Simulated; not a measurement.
Geometry optimisation, DFT PBE-D3(BJ), scalar-relativistic, plane waves, PAW.

Input:

```yaml
crystal:
  lattice:
    - [7.67918, 0.0, 0.0]
    - [3.83959, 6.650365, 0.0]
    - [0.0, 0.0, 17.418765]
  atoms:
    - { symbol: H, position: [0.1666667, 0.1666667, 0.0574094] }
    - { symbol: H, position: [0.6666667, 0.1666667, 0.0574094] }
    - { symbol: H, position: [0.1666667, 0.6666667, 0.0574094] }
    - { symbol: H, position: [0.6666667, 0.6666667, 0.0574094] }
    - { symbol: Si, position: [0.1666667, 0.1666667, 0.1435234] }
    - { symbol: Si, position: [0.6666667, 0.1666667, 0.1435234] }
    - { symbol: Si, position: [0.1666667, 0.6666667, 0.1435234] }
    - { symbol: Si, position: [0.6666667, 0.6666667, 0.1435234] }
    - { symbol: Si, position: [-0.1666667, 0.3333333, 0.1885181] }
    - { symbol: Si, position: [0.3333333, 0.3333333, 0.1885181] }
    - { symbol: Si, position: [-0.1666667, 0.8333333, 0.1885181] }
    - { symbol: Si, position: [0.3333333, 0.8333333, 0.1885181] }
    - { symbol: Si, position: [-0.1666667, 0.3333333, 0.3235024] }
    - { symbol: Si, position: [0.3333333, 0.3333333, 0.3235024] }
    - { symbol: Si, position: [-0.1666667, 0.8333333, 0.3235024] }
    - { symbol: Si, position: [0.3333333, 0.8333333, 0.3235024] }
    - { symbol: Si, position: [0.0, 0.0, 0.3684971] }
    - { symbol: Si, position: [0.5, 0.0, 0.3684971] }
    - { symbol: Si, position: [0.0, 0.5, 0.3684971] }
    - { symbol: Si, position: [0.5, 0.5, 0.3684971] }
    - { symbol: S, position: [0.1749999, 0.1604562, 0.4161469] }
    - { symbol: H, position: [0.2314378, -0.0329975, 0.4276288] }
    - { symbol: H, position: [0.3610433, 0.1285276, 0.4276288] }
basis:
  ecutwfc: 420.0
kpoints:
  mp_grid: { grid: [2, 2, 1] }
hamiltonian:
  xc: pbe
  dispersion: d3bj
  pseudopotentials: { kind: paw, paw: { folder: soft_1 } }
scf:
  occupations: { method: gaussian, width: 0.05 }
  lower_state_search: "off"
relax:
  f_tol: 0.03
  max_steps: 60
  adjacent_minimum: "off"
  constraints: [{ sites: [0, 1, 2, 3, 4, 5, 6, 7] }]
```

Run as:

```bash
$ dft run input.yaml --threads 1 --pin off --max-ram 3072MiB --backend cpu --events-out ev --progress --plain --runs-dir out
```

Q: Where does it end, and by what steps?

A: The run converged. Limits of this set-up: coarse k mesh, thin slab, slab without dipole correction. After 19 steps the energy has fallen by 7.248 eV; S21 moved furthest, 2.51 Å. Parted: Si18–S21 (2.32 → 4.31 Å), Si19–S21 (2.41 → 4.62 Å), S21–H23 (1.34 → 3.85 Å).

| step | energy less start (eV) | largest force component (eV/Å) | accepted |
| --- | --- | --- | --- |
| 0 | 0.0000 | 5.632 | yes |
| 1 | -1.8566 | 4.140 | yes |
| 2 | -3.1197 | 2.922 | yes |
| 3 | -4.0109 | 2.489 | yes |
| 4 | -4.8342 | 2.076 | yes |
| 5 | -5.5263 | 1.242 | yes |
| 6 | -5.9366 | 1.050 | yes |
| 7 | -6.3318 | 0.513 | yes |
| 8 | -6.6145 | 0.507 | yes |
| 9 | -6.9058 | 0.506 | yes |
| 10 | -7.0385 | 0.379 | yes |
| 11 | -7.1132 | 0.214 | yes |
| 12 | -7.1554 | 0.143 | yes |
| 13 | -7.1890 | 0.117 | yes |
| 14 | -7.2167 | 0.111 | yes |
| 15 | -7.2362 | 0.106 | yes |
| 16 | -7.2457 | 0.069 | yes |
| 17 | -7.2465 | 0.066 | yes |
| 18 | -7.2421 | 0.185 | no |
| 19 | -7.2476 | 0.022 | yes |

```xyz
23
Lattice="7.6792 0.0000 0.0000 3.8396 6.6504 0.0000 0.0000 0.0000 17.4188" Properties=species:S:1:pos:R:3
H 1.920 1.108 1.000
H 5.759 1.108 1.000
H 3.840 4.434 1.000
H 7.679 4.434 1.000
Si 1.920 1.108 2.500
Si 5.759 1.108 2.500
Si 3.840 4.434 2.500
Si 7.679 4.434 2.500
Si 0.006 2.218 3.273
Si 3.827 2.222 3.285
Si 1.920 5.542 3.220
Si 5.764 5.536 3.260
Si -0.113 2.188 5.658
Si 4.024 2.176 5.679
Si 1.958 5.524 5.562
Si 5.802 5.395 5.590
Si 0.081 -0.070 6.329
Si 3.845 -0.080 6.350
Si 1.961 3.206 5.812
Si 5.793 3.328 6.765
S 0.107 -0.068 8.498
H 0.734 -1.278 8.552
H 3.902 -0.103 7.849
```

Run time: 2.4 min on 1 thread of Intel(R) Xeon(R) Platinum 8488C (Sapphire Rapids), on a shared host, peak memory 0.96 GiB.
